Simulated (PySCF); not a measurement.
[Lu(CN)2]+ at several levels of theory

Computed with PySCF 2.14.0 (density fitting, no spin-orbit coupling) at the geometry relaxed with PBE0:

```xyz
5
[Lu(CN)2]+ (singlet)
Lu    0.0000    0.0000   -0.5549
C     1.7808    0.0000    0.6869
N     2.7690    0.0000    1.3083
C    -1.7808    0.0000    0.6869
N    -2.7690    0.0000    1.3083
```

```tsv
level	basis	state	HOMO (eV)	gap (eV)	charge on Lu1 (e)	population of f-type functions on Lu1 (core shells left out)	dipole about the centre of mass (D)	largest force component (eV/Å)
PBE0	Lu def2-SVP with ECP28, C def2-SVP, N def2-SVP	singlet	-14.40	5.37	1.85	14.02	7.74	0.01
PBE0	Lu def2-TZVP with ECP28, C def2-TZVP, N def2-TZVP	singlet	-14.39	5.34	1.51	14.00	7.75	0.74
```

Charges are Mulliken's, which hang on the basis. The relaxation used the grid (50, 194), these runs (75, 302) or, all-electron (x2c bases, spin-free X2C Hamiltonian), (99, 590).

Q: A further run in the first row's basis gives HOMO (eV) -15.71, gap (eV) 7.37, charge on Lu1 (e) 1.78, population of f-type functions on Lu1 (core shells left out) 14.02, dipole about the centre of mass (D) 7.91, largest force component (eV/Å) 0.59. Which level was it?
A. PBE
B. CAM-B3LYP

A: B. The others give HOMO -12.76 eV (PBE).

In the first row's basis the gap widens with exact exchange: 2.9 eV for PBE (none); 5.4 eV for PBE0 (a fixed share); 7.4 eV for CAM-B3LYP (rising or full at long range).

Run times: 4 timed runs behind this (inputs of 5 atoms) needed 18 to 42 s of wall time each, on 4 threads of Intel Xeon at 2.5 GHz (Skylake/Cascade Lake). The hosts were shared with other jobs.
